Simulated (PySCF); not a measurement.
Er(amd)3: from a saddle point downhill

PySCF 2.14.0, RKS B3LYP, Er lcecp-1-SVP with ECP57, N def2-SVP, C def2-SVP, H def2-SVP; non-relativistic Hamiltonian with scalar-relativistic core potentials where named; density fitting; no spin-orbit coupling. Relaxed within the symmetry of its start, the geometry (D3h) is

```xyz
19

Er    0.0000    0.0000    0.0000
N     2.1016    0.0000    1.1330
N     2.1016    0.0000   -1.1330
C     2.7871    0.0000    0.0000
H     3.8966    0.0000    0.0000
H     2.6575    0.0000    1.9807
H     2.6575    0.0000   -1.9807
N    -1.0508    1.8200    1.1330
N    -1.0508    1.8200   -1.1330
C    -1.3935    2.4137    0.0000
H    -1.9483    3.3746    0.0000
H    -1.3288    2.3015    1.9807
H    -1.3288    2.3015   -1.9807
N    -1.0508   -1.8200    1.1330
N    -1.0508   -1.8200   -1.1330
C    -1.3935   -2.4137    0.0000
H    -1.9483   -3.3746    0.0000
H    -1.3288   -2.3015    1.9807
H    -1.3288   -2.3015   -1.9807
```

and its lowest harmonic modes are -68, 47, 47, 65, 65, 81 cm⁻¹ (negative: unstable). It was moved along the lowest mode and relaxed again, within the group D3 that the move left.

Problem. Where does it end, and how much lower?

Solution. In D3, 0.055 eV lower, after 14 steps:
```xyz
19

Er    0.0000    0.0000    0.0000
N     2.0950   -0.4243    1.0534
N     2.0950    0.4243   -1.0534
C     2.7779    0.0000    0.0000
H     3.8874    0.0000    0.0000
H     2.6587   -0.7371    1.8362
H     2.6587    0.7371   -1.8362
N    -0.6801    2.0264    1.0534
N    -1.4149    1.6021   -1.0534
C    -1.3889    2.4057    0.0000
H    -1.9437    3.3666    0.0000
H    -0.6911    2.6711    1.8362
H    -1.9677    1.9340   -1.8362
N    -1.4149   -1.6022    1.0534
N    -0.6800   -2.0264   -1.0534
C    -1.3889   -2.4057    0.0000
H    -1.9437   -3.3666    0.0000
H    -1.9677   -1.9340    1.8362
H    -0.6910   -2.6711   -1.8362
```

Problem. How do the contacts change?

Solution. 
```tsv
contact	saddle (Å)	end (Å)
Er1–N2 (amd)	2.388	2.383
Er1–N8 (amd)	2.388	2.383
Er1–N14 (amd)	2.388	2.383
Er1–N9 (amd)	2.388	2.383
Er1–N15 (amd)	2.388	2.383
```


Problem. Is the end a minimum?

Solution. Yes; lowest modes 60, 60, 65, 65, 66, 69 cm⁻¹.

An lcecp potential fixes the number of 4f electrons, so in runs with it no electron can move into or out of that shell.

State: singlet in the valence, with the 4f electrons in the core potential.

Cost: 4 timed runs behind this (inputs of 19 atoms) took 84 s to 5 min of wall time each, on 4 threads of Intel Xeon Platinum 8488C (Sapphire Rapids). The hosts were shared, so the times are rough.
